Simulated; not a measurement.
Reactions of C2H9BSi, SMILES `CB[SiH2]C`.

Gas-phase electronic energies from the program, PBE0-D4/def2-TZVP geometries. CBS: MP2 limit from def2 TZ/QZ plus the TZ coupled-cluster correction, frozen cores. This one scheme is used for every species. Elements past krypton have def2 core potentials. For Br, Sn outer-core shells are correlated without core-valence functions, which leaves a few kJ/mol of doubt a bond. Scalar relativity is left out up to krypton. One conformer a species, not always the lowest.

**Question.** Order these by ΔE at CCSD(T)/CBS, lowest first. (An estimate is asked.)
A. `CB[SiH2]C` + `NC[NH][AlH2]` → `C[SiH2]B[NH][AlH2]` + `CCN`
B. `CB[SiH2]C` + `[NH2][SnH3]` → `C[SiH2][NH][SnH3]` + `BC`
C. `CB[SiH2]C` + `COCO` → `COCOC` + `CB[SiH3]`
D. `CB[SiH2]C` + `[NH2][AlH2]` → `C[SiH2]B[NH][AlH2]` + CH₄
E. `CB[SiH2]C` + PH₃ → `CBP` + `C[SiH3]`
F. `CB[SiH2]C` + `COB(O)Br` → `B[SiH2]C` + `COB(Br)OC`

**Answer.** A (-1.40 eV), D (-1.24 eV), B (-0.89 eV), E (-0.55 eV), C (+0.84 eV), F (+1.07 eV).

Largest T1 diagnostic: 0.015, for `CBP`.

Wall times of runs on species here: PBE0-D4/def2-TZVP vibrational analysis (14 runs), 1.7 s to 3.2 min each. They ran on 2 to 4 threads of various Arm Neoverse and Intel Xeon processors (where recorded), plus one NVIDIA H100 GPU for one of the runs. Some shared hosts and GPUs; development build.
